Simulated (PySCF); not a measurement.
## Checking a proposed structure

A compound C$_{6}$H$_{14}$OSi gives the data below (simulated from a calculation) and was assigned the structure `CC(C)OC1C[SiH2]C1`.

13C{1H} NMR (computed): δ 69.5 (CH2, 2C), 13.0 (CH2, 2C), 9.2 (CH3), 8.2 (CH2).

1H NMR (300 MHz, computed): δ 4.24 (m, 2H), 4.08 (m, 1H), 3.20 (m, 2H), 1.01 (t, 3H), 0.72 (m, 2H), 0.52 (m, 2H), 0.50 (m, 2H).

- PBE0-D3(BJ)/def2-SVP geometry
- PBE0/pcSseg-1 with gauge-including orbitals
- run in PySCF 2.14
- no solvent model, one averaged value for each set of equivalent atoms, non-relativistic Hamiltonian, one conformer

Scale: 1H and 13C vs TMS (reference shieldings calculated alike).

Q: Compare with the shifts computed for the proposed structure, pairing carbons in order of shift.

A: Atoms are numbered as in `[CH3:1][CH:2]([CH3:3])[O:4][CH:5]1[CH2:6][SiH2:7][CH2:8]1`; H(Xn) means a hydrogen on atom n.

| atom | computed for proposal | given list | difference |
| --- | --- | --- | --- |
| C5 | 76.3 | 69.5 | +6.8 |
| C2 | 75.1 | 69.5 | +5.6 |
| C1 | 25.4 | 13.0 | +12.4 |
| C3 | 25.4 | 13.0 | +12.4 |
| C6 | 24.0 | 9.2 | +14.8 |
| C8 | 24.0 | 8.2 | +15.8 |

The rms difference is 11.9 ppm and the largest +15.8 ppm at C8 (sp3 CH2 bonded to Si). The carbon types in order of shift don't match either: CH, CH, CH3, CH3, CH2, CH2 for the proposal against CH2, CH2, CH2, CH2, CH3, CH2 in the data. The proposal doesn't fit.

Q: Which isomer fits?

A: SMILES CC[SiH]1CCOCC1.

- Carbon types of the structure: 5 × CH2, 1 × CH3, leaving 1 H on heteroatoms.
- δC 69.5: sp3 CH2 bonded to O; pulled downfield by the heteroatom.
- δC 9.2: methyl carbon; aliphatic region, no heteroatom directly attached.
- δH 4.24, 3.20: hydrogen on an sp3 CH2 bonded to O; its carbon carries O, which withdraws density.
- δH 0.72, 0.52, 0.50: hydrogen on an sp3 CH2 bonded to Si; an electropositive neighbour shields it, as in TMS itself.

Other isomers checked: C=C(O[SiH3])C(C)(C)C (rms 48.0 ppm).

The data come from this structure; uniqueness wasn't tested.

Shifts are as computed. Against solution values, carbons near 30 ppm lie about +2 ppm off and those near 130 ppm about +5 ppm. Of 1309 compounds with measured shifts, 239 miss one by over three times the rms of a fit or turn the order of signals round; such compounds aren't used in these exercises. No couplings were computed; multiplicities are counted from neighbouring protons, with m where these are inequivalent, close in shift, in a saturated or five-membered ring or joined by F or P, and br s for small geminal =CH2 splittings.

Cost: 3 timed runs behind this (PBE0/pcSseg-1 NMR shielding; inputs of 22 atoms) took 70 to 89 s of wall time each, on one thread of Arm Neoverse N1. The hosts were shared with other jobs.
